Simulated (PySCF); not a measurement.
Ranking problems on computed properties.

Each SMILES stands for a single optimised conformer of the isolated species (atoms past krypton carry core potentials, spin–orbit coupling is left out). Electronic properties by PySCF.

The conformers computed, where there is a choice (atom-mapped SMILES and torsion angles):
- `[CH3:1][CH:2]([CH3:3])[C@H:4]1[CH2:5][SiH2:6]1`: C1–C2–C4–C5 73°
- `[CH3:1]/[CH:2]=[C:3](\[CH3:4])[CH2:5][SiH3:6]`: C2–C3–C5–Si6 -100°
- `[CH3:1][CH2:2][CH2:3][CH2:4][CH3:5]`: C1–C2–C3–C4 180°, C2–C3–C4–C5 180°
- `[CH2:1]=[C:2]([CH3:3])[CH2:4][CH2:5][SiH3:6]`: C1–C2–C4–C5 -116°, C2–C4–C5–Si6 56°
- `[O:1]=[CH:2][N:3]([GeH3:4])[GeH3:5]`: O1–C2–N3–Ge4 -179°
- `[CH3:1][N:2]([CH3:3])[C:4]([CH3:5])([CH3:6])[CH3:7]`: C1–N2–C4–C5 -66°

The conformers of `C[SiH]1CCCC1` aren't listed.

Question: Rank by HOMO–LUMO gap, lowest first (CAM-B3LYP/def2-SVPD at PBE0-D3(BJ)/def2-SVP geometries).
A. `C[SiH]1CCCC1`
B. `O=C[N]([GeH3])[GeH3]`
C. `CCCCC`
D. `CC(C)[C@H]1C[SiH2]1`
E. `C/C=C(\C)C[SiH3]`
F. `C=C(C)CC[SiH3]`

Answer: E (8.86 eV), D (9.10 eV), F (9.59 eV), B (9.72 eV), A (10.50 eV), C (11.82 eV).

Q: By how much do the two ends of that ranking differ?

A: By 2.96 eV, between `CCCCC` and `C/C=C(\C)C[SiH3]`.

Question: Rank by smallest rotational constant, lowest first (PBE0-D3(BJ)/def2-SVP).
A. `C/C(=C\C)C[SiH3]`
B. `C=C(C)CC[SiH3]`
C. `CN(C)C(C)(C)C`
D. `CCCCC`

Answer: A (1.278 GHz), B (1.576 GHz), D (1.846 GHz), C (1.919 GHz).

Question: Rank by dipole moment, highest first (CAM-B3LYP/def2-SVPD at PBE0-D3(BJ)/def2-SVP geometries).
A. `O=C[N]([GeH3])[GeH3]`
B. `CN(C)C(C)(C)C`
C. `C/C=C(\C)C[SiH3]`
D. `[SiH3][Cd][SiH3]`
E. `C=C(C)CC[SiH3]`

Answer: A (3.49 D), E (1.05 D), C (0.73 D), B (0.51 D), D (0.02 D).

Q: By how much do the two ends of that ranking differ?

A: By 3.47 D, between `O=C[N]([GeH3])[GeH3]` and `[SiH3][Cd][SiH3]`.

Question: Rank by lowest triplet excitation (Tamm–Dancoff), highest first (TDA CAM-B3LYP/def2-SVPD at PBE0-D3(BJ)/def2-SVP geometries).
A. `C[SiH]1CCCC1`
B. `C=C(C)CC[SiH3]`
C. `CCCCC`
D. `C(C)([C@H]1C[SiH2]1)C`
E. `[SiH3][Cd][SiH3]`
F. `C/C=C(\C)C[SiH3]`
G. `CN(C)C(C)(C)C`

Answer: C (8.46 eV), A (7.42 eV), G (5.74 eV), D (4.93 eV), B (4.29 eV), F (3.93 eV), E (3.75 eV).

Question: Rank by static isotropic polarisability, lowest first (CAM-B3LYP/def2-SVPD at PBE0-D3(BJ)/def2-SVP geometries).
A. `C=C(C)CC[SiH3]`
B. `CCCCC`
C. `O=C[N]([GeH3])[GeH3]`
D. `C/C=C(\C)C[SiH3]`
E. `[SiH3][Cd][SiH3]`

Answer: B (64.5 au), C (83.8 au), A (89.1 au), D (91.4 au), E (104.3 au).

Question: Rank by electronic spatial extent ⟨r²⟩ about the centre of nuclear charge, highest first (CAM-B3LYP/def2-SVPD at PBE0-D3(BJ)/def2-SVP geometries).
A. `C=C(C)CC[SiH3]`
B. `CC(N(C)C)(C)C`
C. `C/C=C(\C)C[SiH3]`
D. `CC(C)[C@H]1C[SiH2]1`
E. `O=C[N]([GeH3])[GeH3]`
F. `C(C)CCC`

Answer: E (1239 bohr²), C (1036 bohr²), A (921 bohr²), D (903 bohr²), B (848 bohr²), F (718 bohr²).

Wall time of the runs: PBE0-D3(BJ)/def2-SVP geometry optimisation (4 runs, 17 to 22 atoms), 24 s to 2.5 min each; TDDFT CAM-B3LYP/def2-SVPD (8 runs, 9 to 22 atoms), 30 s to 3.9 min each. They ran on one thread of various AMD EPYC and Intel Xeon processors (where recorded). Each time covers all that its run computed. Some hosts were shared with other jobs.
